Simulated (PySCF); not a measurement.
Order these species by their calculated properties.

Each SMILES stands for a single optimised conformer of the isolated species, non-relativistic unless stated; the electronic structure was computed with PySCF and density fitting.

Dipoles, sizes and rotational constants follow the conformer. The torsions of the flexible species, by atom-mapped SMILES:
- `[N:1]#[C:2][C:3](=[O:4])[c:5]1[cH:6][cH:7][cH:8][cH:9][cH:10]1`: C2–C3–C5–C6 180°
- `[N:1]#[C:2][c:3]1[cH:4][cH:5][cH:6][c:7]([CH:8]=[O:9])[cH:10]1`: C6–C7–C8–O9 180°
- `[CH2:1]=[CH:2]/[C:3](=[CH:4]\[Cl:5])[C:6](=[O:7])[Cl:8]`: C1–C2–C3–C4 180°, C2–C3–C6–O7 0°
- `[CH3:1]/[N:2]=[CH:3]\[C@H:4]([F:5])[C:6]#[N:7]`: N2–C3–C4–F5 -174°

(1) Rank by HOMO–LUMO gap, lowest first (PBE0/def2-SVPD at GFN2-xTB geometries).
A. `N#CC1=CC(C=O)=CC=C1`
B. `n1(C)ccnc1F`
C. `Cc1cn[nH]c1F`
D. `c1cc(C(=O)C#N)ccc1`

(2) By how much do the two ends of that ranking differ?

(3) Rank by smallest rotational constant, lowest first (GFN2-xTB).
A. `c1cccc(C(=O)C#N)c1`
B. `Cc1cn[nH]c1F`
C. `C/N=C\[C@H](F)C#N`
D. `ClC(/C(C=C)=C/Cl)=O`

(4) By how much do the two ends of that ranking differ?

(5) Rank by dipole moment, lowest first (PBE0/def2-SVPD at GFN2-xTB geometries).
A. `Cc1cn[nH]c1F`
B. `N#CC(=O)c1ccccc1`
C. `Cn1ccnc1F`
D. `C/N=C\[C@H](F)C#N`
E. `c1c(C#N)cc(C=O)cc1`

(6) By how much do the two ends of that ranking differ?

(7) Rank by lowest singlet excitation, highest first (TDDFT PBE0/def2-SVPD at GFN2-xTB geometries).
A. `c1cc(C(C#N)=O)ccc1`
B. `C/N=C\[C@H](F)C#N`
C. `c1n[nH]c(F)c1C`
D. `Cn1ccnc1F`

(8) By how much do the two ends of that ranking differ?

(9) Rank by lowest triplet excitation (Tamm–Dancoff), highest first (TDA PBE0/def2-SVPD at GFN2-xTB geometries).
A. `Cc1cn[nH]c1F`
B. `Cn1ccnc1F`
C. `N#CC(=O)C1=CC=CC=C1`
D. `C/N=C\[C@H](F)C#N`

(10) Rank by HOMO energy, lowest first (PBE0/def2-SVPD at GFN2-xTB geometries).
A. `N#CC(=O)c1ccccc1`
B. `C/N=C\[C@H](F)C#N`
C. `N#Cc1cccc(C=O)c1`
D. `Cn1ccnc1F`
E. `Cc1cn[nH]c1F`

Answers

(1) D (5.18 eV), A (5.52 eV), B (7.12 eV), C (7.43 eV).

(2) By 2.25 eV, between `Cc1cn[nH]c1F` and `N#CC(=O)c1ccccc1`.

(3) D (0.660 GHz), A (0.744 GHz), C (1.493 GHz), B (1.771 GHz).

(4) By 1.111 GHz, between `Cc1cn[nH]c1F` and `C=C/C(=C\Cl)C(=O)Cl`.

(5) A (1.01 D), D (2.82 D), C (4.27 D), B (5.04 D), E (5.64 D).

(6) By 4.63 D, between `N#Cc1cccc(C=O)c1` and `Cc1cn[nH]c1F`.

(7) C (6.35 eV), D (6.03 eV), B (4.74 eV), A (3.66 eV).

(8) By 2.69 eV, between `Cc1cn[nH]c1F` and `N#CC(=O)c1ccccc1`.

(9) A (4.63 eV), B (4.52 eV), D (3.92 eV), C (3.11 eV).

(10) A (-8.22 eV), C (-8.11 eV), B (-7.77 eV), E (-6.98 eV), D (-6.69 eV).

Cost: 6 timed runs behind this (inputs of 12 to 15 atoms) took 14 to 88 s of wall time each (median 40 s), on one thread of various AMD EPYC, Arm Neoverse and Intel Xeon processors (where recorded). Some hosts were shared with other jobs, which can slow a run.
